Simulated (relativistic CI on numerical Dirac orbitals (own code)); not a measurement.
Line list: Electric-dipole lines, Fm⁹⁶⁺

Calculated at this level of theory: Dirac-Coulomb-Breit CI, orbitals from a KLI potential per configuration, QED by a radiative potential, unscaled Slater integrals (own radial code, finite nucleus).

CI space (outside the closed core 1s2): 2s2, 2s.2p, 2p2, 2p.3s, 2p.3p, 2s.3s, 2s.3p, 2s.3d, 2s.4s, 2s.4p, 2s.4d, 2s.4f, 2s.5s, 2s.5p, 3s2, 2s.5d, 2s.5f, 2s.5g, 3s.3p, 3p2. Levels of other configurations are missing.

```csv
λ vac (Å),Lower,Upper,A (s⁻¹),gf,Branching (%)
0.3965,2s.2p 3P°_1 [3],2s.4d 3D_2 [38],2.25e+15,2.65e-01,71.8
0.4914,2s.2p 3P°_2 [5],2s.4d 3D_3 [43],1.89e+15,4.79e-01,75.3
0.4937,2s.2p 3P°_2 [5],2p.3p 3D_3 [39],1.29e+15,3.31e-01,81.8
0.5005,2s.2p 3P°_0 [2],2s.3d 3D_1 [21],4.04e+15,4.55e-01,58.7
0.5012,2s.2p 3P°_1 [3],2s.3d 3D_2 [22],6.18e+15,1.16e+00,85.3
0.5328,2s.2p 3P°_2 [5],2p.3p 3P_1 [30],2.66e+15,3.39e-01,77.3
0.5328,2s.2p 3P°_2 [5],2p.3p 3D_2 [29],1.59e+15,3.39e-01,46.5
0.5352,2s2 1S_0 [1],2s.3p 3P°_1 [13],2.07e+15,2.67e-01,97.8
0.5362,2s.2p 3P°_1 [3],2p.3p 3D_1 [17],2.14e+15,2.77e-01,64.9
0.6547,2s.2p 3P°_2 [5],2s.3d 3D_3 [25],5.75e+15,2.58e+00,99.9
0.6587,2s.2p 1P°_1 [6],2s.3d 1D_2 [26],5.11e+15,1.66e+00,88.5
1.3359,2s.3d 3D_3 [25],2s.5f 3F°_4 [61],4.08e+14,9.81e-01,60.9
1.4671,2s.3p 3P°_1 [13],2s.4d 3D_2 [38],4.20e+14,6.78e-01,13.4
1.8317,2s.3p 3P°_2 [19],2s.4d 3D_3 [43],6.10e+14,2.15e+00,24.3
1.8324,2s.3p 1P°_1 [20],2s.4d 1D_2 [44],5.79e+14,1.46e+00,23.4
1.8372,2s.2p 3P°_2 [5],2p2 3P_2 [9],2.36e+14,5.98e-01,51.2
1.8407,2s.3d 3D_1 [21],2s.4f 3F°_2 [46],1.09e+15,2.77e+00,80.7
1.8421,2s.3d 3D_2 [22],2s.4f 3F°_3 [45],1.21e+15,4.30e+00,89.3
1.8459,2s.2p 3P°_0 [2],2p2 3P_1 [7],1.57e+14,2.40e-01,66.3
1.8474,2s2 1S_0 [1],2s.2p 1P°_1 [6],3.08e+14,4.73e-01,98.7
1.8522,2s.3s 3S_1 [11],2p.3s 3P°_2 [27],2.28e+14,5.86e-01,19.6
1.8535,2s.2p 3P°_1 [3],2p2 1D_2 [8],2.27e+14,5.86e-01,100.0
1.8575,2s.3p 3P°_1 [13],2p.3p 3D_2 [29],2.29e+14,5.93e-01,6.7
1.8639,2s.3p 3P°_2 [19],2p.3p 3D_3 [39],2.29e+14,8.35e-01,14.5
1.8760,2s.2p 1P°_1 [6],2p2 3P_2 [9],2.23e+14,5.88e-01,48.3
1.9406,2s.3d 3D_3 [25],2s.4f 3F°_4 [47],1.22e+15,6.19e+00,95.9
1.9474,2s.3d 1D_2 [26],2s.4f 1F°_3 [48],1.14e+15,4.55e+00,90.4
3.9457,2s.4p 1P°_1 [36],2s.5d 1D_2 [58],1.12e+14,1.31e+00,8.5
3.9461,2s.4p 3P°_2 [35],2s.5d 3D_3 [57],1.24e+14,2.03e+00,9.5
3.9607,2s.4d 3D_1 [37],2s.5f 3F°_2 [60],1.95e+14,2.30e+00,27.3
3.9634,2s.4d 3D_2 [38],2s.5f 3F°_3 [59],2.16e+14,3.57e+00,30.3
4.1475,2s.4d 3D_3 [43],2s.5f 3F°_4 [61],2.29e+14,5.31e+00,34.2
4.1578,2s.4d 1D_2 [44],2s.5f 1F°_3 [63],2.18e+14,3.95e+00,32.6
4.1605,2s.4f 3F°_3 [45],2s.5g 3G_4 [62],3.73e+14,8.71e+00,94.0
4.1616,2s.4f 3F°_2 [46],2s.5g 3G_3 [64],3.55e+14,6.46e+00,89.5
4.2467,2s.4f 3F°_4 [47],2s.5g 3G_5 [65],3.76e+14,1.12e+01,97.4
4.2493,2s.4f 1F°_3 [48],2s.5g 1G_4 [66],3.65e+14,8.90e+00,94.7
6.2131,2s.3s 3S_1 [11],2s.3p 3P°_2 [19],3.82e+13,1.10e+00,61.7
6.2904,2p.3s 3P°_1 [16],2p.3p 3D_2 [23],3.58e+13,1.06e+00,3.0
6.3462,2p.3s 3P°_2 [27],2p.3p 3D_3 [39],3.62e+13,1.53e+00,2.3
6.4777,2s.3p 3P°_1 [13],2s.3d 3D_2 [22],2.30e+13,7.25e-01,0.3
15.058,2s.4s 3S_1 [31],2s.4p 3P°_2 [35],9.27e+12,1.58e+00,4.8
15.651,2s.4p 3P°_1 [33],2s.4d 3D_2 [38],7.17e+12,1.32e+00,0.2
29.945,2s.5s 3S_1 [49],2s.5p 3P°_2 [53],3.01e+12,2.02e+00,1.8
31.063,2s.5p 3P°_1 [51],2s.5d 3D_2 [56],2.52e+12,1.82e+00,0.2
```

Terms are leading LS components. Brackets give the number of a level in order of energy, since labels repeat. The list gives strong lines, with weight on those to low levels, without lines whose two gauges differ by over a factor of 2.5, among the lowest 66 of 76 levels, so that lines to higher ones, which can be the strongest, are missing. Levels whose partners in the same complex of configurations lie outside the list can be far off, and so can their lines. Rates are taken at the computed energies, electric ones in the length gauge.

At this charge energies of transitions that change n are usually good to better than 1 %, and those within a shell (Δn = 0) to a few per cent.

LS names give the leading component of a level, which can be under half, so a name can repeat, a term be missing and a line seem to break the LS rules.

The run behind this took 3.7 s of wall time on one thread (processor not recorded).
